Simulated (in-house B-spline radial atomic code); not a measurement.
# Binding energies in Rf91+

NIST's tabulated ground configuration is [Ne] 3s2 3p1; each binding energy is the energy of the ion with one electron taken from that subshell, relaxed, less that of the parent. Level of theory: Dirac-Hartree-Fock, average of configuration, Fermi nucleus of rms radius 5.95324 fm; calculated with a radial B-spline atomic code at the basis-set limit. Energies include first-order Breit, QED and recoil terms.

```json
{"subshell": "1s", "X-ray name": "K", "binding energy (eV)": "166802", "-ε (eV)": "167962.6", "relaxation (eV)": "38.2"}
{"subshell": "2s", "X-ray name": "L1", "binding energy (eV)": "40427.4", "-ε (eV)": "40600.4", "relaxation (eV)": "6.0"}
{"subshell": "3s", "X-ray name": "M1", "binding energy (eV)": "16260.8", "-ε (eV)": "16305.1", "relaxation (eV)": "0.5"}
{"subshell": "3p", "X-ray name": "M2,3", "binding energy (eV)": "14647.6", "-ε (eV)": "14676.2", "relaxation (eV)": "0.5"}
```

Relaxation = -ε minus the binding energy without Breit, QED and recoil terms.

(1) What does it cost to remove two 1s electrons?

## Answers

(1) 336380 eV, which is 2771 eV more than the two single binding energies together.

Cost: 12 timed runs behind this took 0.11 to 0.45 s of wall time each (median 0.18 s), on one thread (processor not recorded).
